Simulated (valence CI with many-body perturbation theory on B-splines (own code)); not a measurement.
Results of a calculation; reference values are marked as such.
## Hyperfine factors and g values of Cm³³⁺

Method: valence CI with perturbative core correlation (CI+MBPT): three valence electrons over a frozen Dirac-Fock core [Kr] 4d10 4f14, radial functions for each j: 11 s, 11 p, 9 d, 7 f, 5 g, 2 h, 1 i, with the one-electron correlation potential Σ1 (screened to all orders), the two-electron term Σ2, the three-electron term Σ3, Breit, model QED; selected single and double excitations, second order for the rest (own B-spline code, finite nucleus).

No measured spectrum was set against this ion. As an estimate, large intervals hold to a few tenths of a per cent, small ones and those within an open d or f shell to about a per cent. The list stops below the first excitations out of the core.

A/g_I is the dipole constant over the nuclear g factor μ/I (μ in nuclear magnetons, uniformly magnetised nucleus), B/Q the quadrupole constant per barn. Both hold the static response of the core; the bare values leave it out. Large factors of s and p1/2 electrons are usually good to 5 to 10 %; those of open d and f shells near neutrality can be off by tens of per cent, and small factors of p3/2, d and f electrons come from cancelling terms and can be off by a factor of two or in sign, in half-filled shells by more. B is blank for J = 1/2, where it vanishes, and for nearly pure S terms. Energies count from the lowest level.

Levels are named by their leading jj configuration (3d3/2^4 stands for four electrons in 3d with j = 3/2), which in mixed levels can hold well under half, so a name can repeat and another be missing. Letters in brackets count levels of one name in rising energy.

```json
{"Level": "(5s^2 5p1/2) J=1/2", "E (eV)": "0.00", "g": "0.661", "A/g_I (MHz)": "622000", "A/g_I bare": "599000", "B/Q (MHz/b)": "", "B/Q bare": ""}
{"Level": "(5s 5p1/2^2) J=1/2", "E (eV)": "75.65", "g": "2.130", "A/g_I (MHz)": "1780000", "A/g_I bare": "1710000", "B/Q (MHz/b)": "", "B/Q bare": ""}
{"Level": "(5s^2 5p3/2) J=3/2", "E (eV)": "95.43", "g": "1.331", "A/g_I (MHz)": "38600", "A/g_I bare": "35500", "B/Q (MHz/b)": "88100", "B/Q bare": "83700"}
{"Level": "(5s 5p1/2 5p3/2) J=3/2 [a]", "E (eV)": "162.08", "g": "1.646", "A/g_I (MHz)": "379000", "A/g_I bare": "363000", "B/Q (MHz/b)": "72100", "B/Q bare": "68500"}
{"Level": "(5s 5p1/2 5p3/2) J=5/2", "E (eV)": "167.81", "g": "1.350", "A/g_I (MHz)": "505000", "A/g_I bare": "484000", "B/Q (MHz/b)": "65600", "B/Q bare": "62200"}
{"Level": "(5s 5p1/2 5p3/2) J=3/2 [b]", "E (eV)": "175.19", "g": "1.002", "A/g_I (MHz)": "12800", "A/g_I bare": "11000", "B/Q (MHz/b)": "53300", "B/Q bare": "50700"}
{"Level": "(5s 5p1/2 5p3/2) J=1/2", "E (eV)": "176.00", "g": "1.265", "A/g_I (MHz)": "-709000", "A/g_I bare": "-684000", "B/Q (MHz/b)": "", "B/Q bare": ""}
```

Run time: the run behind this needed 99 s of wall time on one thread of Intel Xeon Platinum 8375C (Ice Lake). The host was shared with other jobs, which can slow a run.
